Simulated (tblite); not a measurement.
Species: C5H15BGe.
SMILES with atom numbers: `[BH2:1][CH2:2][C@H:3]([CH3:4])[CH2:5][CH2:6][GeH3:7]` (hydrogens: H8, H9 on B1; H10, H11 on C2; H12 on C3; H13, H14, H15 on C4; H16, H17 on C5; H18, H19 on C6; H20, H21, H22 on Ge7)

Computed with GFN2-xTB (tblite), gas phase: L-BFGS steps from a force-field or distance-geometry start until the largest atomic force falls under 0.01 eV/Å.

Step 10: E = -584.6546 eV
```
atom  x, y, z in Å  |  force x, y, z in eV/Å
B1     -1.8291   -1.6416   -0.4324    0.126   0.115   0.049
C2     -1.7070   -0.5922    0.7336    0.092   0.118  -0.073
C3     -0.9462    0.7417    0.5376    0.082  -0.122  -0.018
C4     -1.4279    1.5240   -0.6833    0.078  -0.107   0.006
C5      0.5783    0.5444    0.5728   -0.111  -0.118  -0.143
C6      1.1943   -0.4440   -0.4139    0.060   0.063   0.016
Ge7     3.1398   -0.3711   -0.0740    0.126  -0.059  -0.039
H8     -2.0645   -1.3009   -1.5264    0.064  -0.021  -0.002
H9     -1.7977   -2.7876   -0.1939   -0.004   0.018   0.017
H10    -2.7605   -0.3249    0.9019    0.036  -0.015   0.083
H11    -1.3436   -1.0283    1.6676   -0.064  -0.033  -0.025
H12    -1.1445    1.3621    1.4171   -0.180   0.100   0.093
H13    -2.4658    1.8156   -0.5394   -0.017  -0.011  -0.065
H14    -0.8359    2.4275   -0.8210   -0.004  -0.021   0.040
H15    -1.3588    0.9271   -1.5882    0.023   0.022   0.020
H16     0.8589    0.2109    1.5790   -0.097   0.058  -0.020
H17     1.0501    1.5215    0.4161   -0.046  -0.011   0.038
H18     0.9908   -0.1704   -1.4507   -0.072   0.030   0.081
H19     0.8077   -1.4543   -0.2639   -0.072   0.068   0.027
H20     3.9218   -1.5679   -0.5333   -0.028   0.063  -0.020
H21     3.7499    0.8470   -0.7075   -0.015  -0.081   0.005
H22     3.3799   -0.2192    1.4013    0.022  -0.055  -0.069
```

Step 11: E = -584.6610 eV
```
atom  x, y, z in Å  |  force x, y, z in eV/Å
B1     -1.8219   -1.6406   -0.4328    0.074   0.115   0.053
C2     -1.7113   -0.5911    0.7322    0.110   0.145  -0.011
C3     -0.9516    0.7429    0.5403    0.131  -0.080  -0.018
C4     -1.4260    1.5241   -0.6831    0.045  -0.082  -0.005
C5      0.5734    0.5440    0.5739   -0.052  -0.089  -0.106
C6      1.1920   -0.4437   -0.4133    0.018   0.070   0.029
Ge7     3.1426   -0.3737   -0.0754    0.034  -0.083  -0.086
H8     -2.0549   -1.3064   -1.5262    0.062   0.022  -0.073
H9     -1.7973   -2.7852   -0.1974    0.016  -0.034   0.052
H10    -2.7629   -0.3274    0.9133    0.018  -0.011   0.032
H11    -1.3443   -1.0258    1.6637   -0.034  -0.073   0.023
H12    -1.1493    1.3641    1.4215   -0.173   0.065   0.044
H13    -2.4639    1.8166   -0.5494   -0.065  -0.019  -0.039
H14    -0.8391    2.4302   -0.8228    0.035  -0.030   0.053
H15    -1.3528    0.9240   -1.5843    0.034   0.009  -0.017
H16     0.8562    0.2146    1.5807   -0.102   0.032  -0.014
H17     1.0463    1.5210    0.4189   -0.054  -0.003   0.021
H18     0.9825   -0.1659   -1.4485   -0.035   0.009   0.094
H19     0.7980   -1.4522   -0.2622   -0.027   0.081   0.011
H20     3.9306   -1.5640   -0.5372   -0.040   0.033  -0.025
H21     3.7568    0.8388   -0.7078   -0.014  -0.032  -0.014
H22     3.3866   -0.2248    1.3951    0.021  -0.047  -0.004
```

Question: Estimate the geometry and energy of step 12. (The exact step hangs on the optimiser's Hessian estimate; all steps are aligned on step 11, rigid shifts and turns removed.)

Answer: E = -584.6656 eV, largest force 0.134 eV/Å
```
atom  x, y, z in Å  |  force x, y, z in eV/Å
B1     -1.8148   -1.6381   -0.4324    0.023   0.071   0.026
C2     -1.7127   -0.5884    0.7313    0.082   0.093   0.051
C3     -0.9538    0.7433    0.5424    0.093   0.004  -0.005
C4     -1.4242    1.5229   -0.6829   -0.002  -0.032  -0.015
C5      0.5696    0.5427    0.5733    0.012  -0.013  -0.020
C6      1.1910   -0.4428   -0.4124   -0.014   0.047   0.032
Ge7     3.1453   -0.3769   -0.0777   -0.047  -0.069  -0.085
H8     -2.0469   -1.3101   -1.5270    0.069   0.047  -0.096
H9     -1.7968   -2.7834   -0.1989    0.031  -0.029   0.071
H10    -2.7638   -0.3293    0.9221    0.017  -0.003  -0.012
H11    -1.3456   -1.0253    1.6610   -0.003  -0.084   0.052
H12    -1.1559    1.3664    1.4247   -0.129   0.020  -0.021
H13    -2.4630    1.8167   -0.5573   -0.066  -0.036  -0.020
H14    -0.8408    2.4313   -0.8229    0.057  -0.040   0.058
H15    -1.3479    0.9218   -1.5821    0.045  -0.005  -0.042
H16     0.8521    0.2178    1.5813   -0.090   0.001  -0.001
H17     1.0423    1.5202    0.4213   -0.050   0.008   0.003
H18     0.9759   -0.1624   -1.4454   -0.008   0.002   0.071
H19     0.7906   -1.4490   -0.2606    0.005   0.070   0.000
H20     3.9360   -1.5609   -0.5406   -0.034  -0.014  -0.040
H21     3.7614    0.8324   -0.7084   -0.011   0.006  -0.031
H22     3.3917   -0.2298    1.3904    0.019  -0.043   0.026
```

The energy changes by -0.0046 eV. The first-order estimate −F·Δx gives -0.0065 eV and the mean of the old and new forces, exact on a quadratic surface, -0.0045 eV. The step makes an angle of 63° with the force vector and moves no atom by more than 0.009 Å.

What follows is the cost of the whole relaxation. On one thread of an Arm Neoverse V1, on a shared host, this took 1.0 s wall.
